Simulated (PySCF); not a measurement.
These are TPSSh-D3(BJ)/def2-TZVP // PBE0-D3(BJ)/def2-SVP (PySCF 2.14.0) values and carry that method's errors. All species are isolated molecules in the gas phase. One relaxed conformer stands for a flexible species; it need not be the lowest. Delta-SCF ions had no search for a lower state. 

Reference species (SMILES): `[SiH3]C([SiH3])([SiH3])[SiH3]` (neutral, multiplicity 1).

| Item | Result |
|---|---|
| vertical ionisation energy (Delta-SCF) | 10.24 eV |
| HOMO–LUMO gap | 7.61 eV |

Changed species: `CCC([SiH3])([SiH3])[SiH3]` (C–C–C–Si torsion 62°) (1 of 4 SiH3 replaced by C2H5; the reference has 0 of 4 SiH3 replaced by C2H5).

**Question.** Predict the effect on the vertical ionisation energy (Delta-SCF) and HOMO–LUMO gap.

**Answer.** the vertical ionisation energy (Delta-SCF) falls by 0.49 eV, to 9.75 eV; the HOMO–LUMO gap decreases by 0.13 eV, to 7.48 eV.
